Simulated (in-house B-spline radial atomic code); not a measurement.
Radial electron density of Th⁸⁺, [Xe] 4f14 5d10 6s2 6p2. Level of theory: Dirac-Hartree-Fock, average of configuration, Fermi nucleus of rms radius 5.7848 fm; calculated with a B-spline radial code for spherical atoms.

Columns: r (bohr), 4πr²n(r) (electrons per bohr), bar.

```
0.000343    4.407 #
0.000426     6.09 ##
0.000529    8.358 ##
0.000658    11.42 ###
0.000817    15.45 ####
 0.00102    20.89 #####
 0.00126    27.59 #######
 0.00157    36.41 #########
 0.00195    47.21 ############
 0.00242    60.13 ###############
 0.00301    75.18 ###################
 0.00373    91.32 #######################
 0.00464    107.9 ############################
 0.00576    122.6 ###############################
 0.00716    133.3 ##################################
  0.0089    137.9 ###################################
  0.0111    135.5 ###################################
  0.0137    128.5 #################################
  0.0171    121.8 ###############################
  0.0212      123 ###############################
  0.0263    136.1 ###################################
  0.0327    157.2 ########################################
  0.0406    172.3 ############################################
  0.0505    168.3 ###########################################
  0.0627    149.5 ######################################
  0.0779    139.2 ####################################
  0.0968    152.7 #######################################
    0.12    167.3 ###########################################
   0.149    149.2 ######################################
   0.186    110.9 ############################
   0.231    102.6 ##########################
   0.287    118.2 ##############################
   0.356    107.7 ############################
   0.442    69.36 ##################
    0.55    42.71 ###########
   0.683    35.86 #########
   0.848    28.82 #######
    1.05    17.83 #####
    1.31    9.383 ##
    1.63    4.836 #
    2.02    2.028 #
    2.51   0.5184 
    3.12  0.06725 
    3.88 0.003725 
    4.82 7.422e-05 
    5.98 4.172e-07
```

On this grid the curve has 4 maxima, near 0.0089, 0.0406, 0.12, 0.287 bohr.

The 6p3/2 radial function P(r) = rR(r), positive near the nucleus, with its small component Q(r) (sign convention: Q ≈ (P' + κP/r)/2c):

```
r (bohr)         P           Q
 0.00102  0.001316  -0.0002231
 0.00157  0.002898  -0.0004921
 0.00242  0.006309   -0.001075
 0.00373   0.01344   -0.002302
 0.00576   0.02778   -0.004799
  0.0089   0.05446   -0.009557
  0.0137   0.09744    -0.01761
  0.0212    0.1518    -0.02917
  0.0327    0.1799    -0.03994
  0.0505    0.1049    -0.03903
  0.0779   -0.1082    -0.01551
    0.12   -0.2478     0.01744
   0.186   0.03558     0.01943
   0.287    0.3537   -0.009603
   0.442   -0.1111    -0.01238
   0.683   -0.5217    0.008117
    1.05     0.275    0.006919
    1.63    0.9423   -0.004271
    2.51    0.4585   -0.003547
    3.88   0.04605  -0.0004104
```

A run of the calculation behind this took 1.4 s on one thread (processor not recorded).
